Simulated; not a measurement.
All-electron atom: Ta45+ in [Ar] 3d10. Calculated with a radial shooting solver on a logarithmic mesh with Libxc functionals: scalar-relativistic Kohn-Sham, BLYP, spin-polarised, spherical densities, point nucleus.

Normalised radial functions P(r) = r R(r), r in bohr:

```
   r/bohr * 4s (the largest magnitude, 1.91, reaches the edge; | marks zero)
 0.002272                             |    *
 0.002562                             |    *
 0.002888                             |    *
 0.003256                             |     *
 0.003642                             |     *
 0.004107                             |     *
  0.00463                             |      *
 0.005221                             |      *
 0.005886                             |      *
 0.006637                             |      *
 0.007483                             |       *
 0.008437                             |       *
 0.009513                             |      *
  0.01064                             |      *
    0.012                             |      *
  0.01353                             |     *
  0.01525                             |    *
   0.0172                             |   *
  0.01939                             | *
  0.02186                             *
  0.02465                           * |
  0.02779                         *   |
  0.03108                       *     |
  0.03505                     *       |
  0.03951                   *         |
  0.04455                  *          |
  0.05023                 *           |
  0.05664                  *          |
  0.06386                   *         |
    0.072                      *      |
  0.08118                          *  |
   0.0908                             |*
   0.1024                             |     *
   0.1154                             |          *
   0.1301                             |              *
   0.1467                             |                *
   0.1654                             |               *
   0.1865                             |            *
   0.2103                             |      *
   0.2371                            *|
   0.2652                   *         |
   0.2991           *                 |
   0.3372     *                       |
   0.3802  *                          |
   0.4286   *                         |
   0.4833      *                      |
   0.5449            *                |
   0.6144                 *           |
   0.6927                      *      |
   0.7748                         *   |
   0.8736                           * |
    0.985                            *|
    1.111                             *
    1.252                             *
```

4s (empty): eigenvalue -2359.3 eV, 3 radial nodes at r = 0.0222, 0.0888, 0.233 bohr, <r> = 0.399 bohr, 90 % of the charge inside 0.565 bohr.

Timing: the calculation behind this needed 0.12 s of wall time on one thread (processor not recorded).
